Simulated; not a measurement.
Reactions of `OC[Se]CF`.

Gas-phase electronic energies from the program, PBE0-D4/def2-TZVP geometries. CCSD(T)/CBS adds triple-zeta CCSD(T) − MP2 to the extrapolated MP2 energy (def2 sets, frozen cores). This one scheme is used for every species. Functionals use def2-TZVPP. For Se outer-core shells are correlated without core-valence functions, which leaves a few kJ/mol of doubt a bond. Scalar relativity is left out up to krypton. One conformer a species, not always the lowest.

| reaction | CCSD(T)/CBS(def2) (kcal/mol) |
| --- | --- |
| `OC[Se]CF` + BH₃ → `B[Se]CF` + CH₃OH | -29.5 |
| `OC[Se]CF` → `COC(F)[SeH]` | 4.6 |
| `OC[Se]CF` + H₂ → `C[Se]CO` + H–F | -26.9 |
| `OC[Se]CF` → `[CH]F` + `OC[SeH]` | 88.7 |
| `OC[Se]CF` + SiH₄ → `FC[Se][SiH3]` + CH₃OH | ? |

(1) Fill in the missing values. (An estimate is asked.)

Largest T1 diagnostic: 0.018, for `[CH]F`.

## Answers

(1) Computed: `OC[Se]CF` + SiH₄ → `FC[Se][SiH3]` + CH₃OH: -19.1 kcal/mol.

Wall times of runs on species here: CCSD(T)/def2-TZVPP single point (12 runs), 0.1 s to 3.9 min each. They ran on 2 to 4 threads of various AMD EPYC, Arm Neoverse and Intel Xeon processors (where recorded). Some shared hosts; development build.
